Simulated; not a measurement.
An input meant for Au(CO)I (AuCIO) (charge 0, singlet).

```yaml
crystal:
  periodic: [false, false, false]
  atoms:
    - {symbol: Au, position_ang: [-0.005478, 0.001874, -0.608088]}
    - {symbol: C, position_ang: [0.010814, -0.003502, 1.318500]}
    - {symbol: O, position_ang: [0.020786, -0.006860, 2.449584]}
    - {symbol: I, position_ang: [-0.026122, 0.008488, -3.159996]}
basis:
  gaussian: {orbitals: def2-mTZVPP, final_grid: {core_spheres: 1, valence_spheres: 1, degree: 3}}
hamiltonian: {xc: {name: PBE}}
scf: {lower_state_search: off}
output: {forces: true}
```

```sh
$ dft run in.yaml --threads 2 --pin off --events-out ev --progress --plain --max-ram 4352MiB
```

Output, abridged:

```
Functional definition: PBE
  name "PBE"
  cite "Perdew, Burke & Ernzerhof, Phys. Rev. Lett. 77, 3865 (1996) doi:10.1103/PhysRevLett.77.3865"
  parent pbe
  parameter kappa = 0.804
  parameter beta = 0.06672455060314922
  exchange = pbe_x(kappa = kappa, mu = beta*pi^2/3)
  correlation = pbe_c(beta = beta)
these checks for a lower state are left out or cut short: stability, starts, cluster_reference, orbital_swaps, neighbouring_geometries, increment
974 factors; their error is unknown
mean field evaluation 1: about -14873.5725 eV, gradient 4.2e1 eV
mean field evaluation 2: about -14855.4829 eV, gradient 1.0e2 eV
mean field evaluation 4: about -14876.4258 eV, gradient 9.4e0 eV
mean field evaluation 8: about -14876.6930 eV, gradient 1.2e-1 eV
mean field evaluation 16: about -15026.2045 eV, gradient 4.2e1 eV
a density is far from that of the atoms, so the factors are made again for it
1297 factors; integrals over basis functions are off by at most 9.4e-4 eV
mean field evaluation 32: about -14876.4879 eV, gradient 4.9e0 eV
mean field -15042.32442825 eV, -552.7952266845 hartree, gradient 2.9e-6 eV, S^2 0.000000; 0 other end points of the search recorded, 0 dependent functions left out
the calculation of the forces begins
reference -15042.32447281 eV, -552.7952283222 hartree; 29, 29 occupied and 86, 86 virtual orbitals, 1297 factors
Total energy: -15042.32447281 eV, -552.7952283222 hartree
Atom 0 at    -0.005478     0.001874    -0.608088 Å, force     0.162780    -0.087990    20.851822 eV/Å
Atom 1 at     0.010814    -0.003502     1.318500 Å, force     0.552808    -0.068797    14.904012 eV/Å
Atom 2 at     0.020786    -0.006860     2.449584 Å, force    -0.642279     0.137245   -36.086100 eV/Å
Atom 3 at    -0.026122     0.008488    -3.159996 Å, force    -0.073309     0.019542     0.330267 eV/Å
Dipole moment:    -0.061658     0.019306    -6.813248 e Å
Checks for a lower state left out: stability, starts, cluster_reference, orbital_swaps, neighbouring_geometries, increment
```

In this input the integration grid is far too coarse. Self-consistency was reached. The result belongs to that input, not to the species as meant.

In the def2 sets Au, I take a core potential; there is no spin–orbit coupling.

The run behind this (4 atoms in its input) needed 7.5 s (wall time) on 2 threads of Intel Xeon Platinum 8375C. The host was shared, so the time is rough. The program was a development build.
